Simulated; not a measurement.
Harmonic frequencies (cm⁻¹) at PBE0-D4/def2-TZVP from the program: 42, 166, 206, 220, 313, 374, 523, 700, 863, 960, 983, 1068, 1102, 1256, 1331, 1409, 1416, 1492, 1495, 3026, 3052, 3057, 3130, 3132.

Each molecule was computed in one conformer, which needn't be the lowest.

Question: Which molecule is it?
A. `OB(O)O[SiH3]`
B. `NB(S)O[SiH3]`
C. `CB(Cl)CBr`
D. `CCB(Cl)Br`

Answer: D.

Wall-clock times of runs on species here: PBE0-D4/def2-TZVP vibrational analysis (4 runs), 53 s to 3.4 min each. They ran on 2 to 4 threads of AMD EPYC 7R13 or Arm Neoverse V1 (where recorded), plus one NVIDIA H100 GPU for one of the runs. Some shared hosts and GPUs; development build.
